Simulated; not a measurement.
Results of a calculation; reference values are marked as such.
Q: All-electron atom: Sg V in [Rn] 5f14 6d2. Code: a radial shooting solver on a logarithmic mesh with Libxc functionals. Model: Dirac Kohn-Sham, PBE, spin-unpolarised, spherical densities, point nucleus; open shells fill j = l - 1/2 first. Some entries of the table are withheld. Estimate them.

orbital,occ.,eigenvalue (hartree),<r^2> (bohr^2),r(max) (bohr)
1s1/2,2,-6099.691,0.0001687,0.006024
2s1/2,2,-1208.172,0.002426,0.03827
2p1/2,2,-1168.690,0.001610,0.02593
2p3/2,4,-874.8245,0.002764,0.03693
3s1/2,2,-319.2942,0.01591,0.1094
3p1/2,2,-301.6660,(1),0.1004
3p3/2,4,-231.4787,(2),0.1218
3d3/2,4,-205.8225,0.01479,0.09255
3d5/2,6,-193.0810,0.01634,0.09794
4s1/2,2,-89.12761,0.07199,0.2425
4p1/2,2,-80.93355,0.07066,0.2376
4p3/2,4,-61.38840,0.09545,0.2774
4d3/2,4,-49.12602,0.09165,0.2636
4d5/2,6,-45.80892,0.09890,0.2742
4f5/2,6,-29.66531,0.08679,0.2262
4f7/2,8,-28.71355,0.09004,0.2307
5s1/2,2,-22.72328,0.2859,0.4877
5p1/2,2,-19.24452,0.3016,0.4956
5p3/2,4,-13.91854,0.4068,0.5727
5d3/2,4,-8.99515,0.4751,0.5985
5d5/2,6,-8.22466,0.5156,0.6215
6s1/2,2,-4.80005,(3),0.9980
6p1/2,2,-3.67778,1.543,(4)
6p3/2,4,-2.72944,2.230,(5)
5f5/2,6,-2.62377,0.8514,0.6976
5f7/2,8,-2.48720,0.8991,0.7121
6d3/2,2,-1.50840,3.849,1.580
6d5/2,0,-1.43107,4.227,1.660

A: 
(1) 3p1/2 <r^2> (bohr^2): 0.01408
(2) 3p3/2 <r^2> (bohr^2): 0.02008
(3) 6s1/2 <r^2> (bohr^2): 1.295
(4) 6p1/2 r(max) (bohr): 1.066
(5) 6p3/2 r(max) (bohr): 1.270

The run behind this needed 0.25 s of wall time on one thread (processor not recorded).
